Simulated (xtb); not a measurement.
CH5FO3Si, SMILES O[Si](OC)(F)O. All values are semi-empirical tight-binding results from xtb (GFN2-xTB unless named), good for trends rather than for accurate numbers. Geometry: GFN2-xTB. The structure was generated by enumeration, and PubChem lists no compound with its InChIKey, so it may never have been made. One conformer was computed; it need not be the lowest.

Optimised geometry:

Bond lengths (Å): C1–O2 1.405, C1–H7 1.091, C1–H8 1.090, C1–H9 1.091, O2–Si3 1.604, Si3–O4 1.609, Si3–O5 1.609, Si3–F6 1.618, O4–H10 0.953, O5–H11 0.953. Bond angles (°): O2–C1–H7 110.4, O2–C1–H8 107.4, O2–C1–H9 110.6, H7–C1–H8 109.7, H7–C1–H9 109.0, H8–C1–H9 109.7, C1–O2–Si3 128.3, O2–Si3–O4 112.3, O2–Si3–O5 109.2, O2–Si3–F6 109.1, O4–Si3–O5 110.9, O4–Si3–F6 107.3, O5–Si3–F6 108.1, Si3–O4–H10 120.0, Si3–O5–H11 119.9.
Charge 0, spin multiplicity 1.

```json
{
 "orbital_gap": "9.57 eV",
 "dipole_moment": "0.72 D",
 "zero_point_energy": "45.1 kcal/mol",
 "G − E(el) at 298.15 K (modified RRHO)": "24.4 kcal/mol",
 "static polarisability (D4 model)": "65.3 bohr³",
 "solvation energy, GFN2-xTB/ALPB(water)": "-10.0 kcal/mol",
 "solvation energy, GFN2-xTB/ALPB(acetone)": "-10.5 kcal/mol"
}
```

Task: Give the atomic charges and the Wiberg bond orders between heavy atoms. (The exact figures need the calculation; the answer reports its results.)

Result: charges (e) C1 0.03, O2 -0.34, Si3 0.71, O4 -0.45, O5 -0.47, F6 -0.29, H7 0.05, H8 0.06, H9 0.05, H10 0.33, H11 0.32. Bond orders C1–O2 0.98, O2–Si3 1.15, Si3–O4 1.18, Si3–O5 1.15, Si3–F6 0.99.
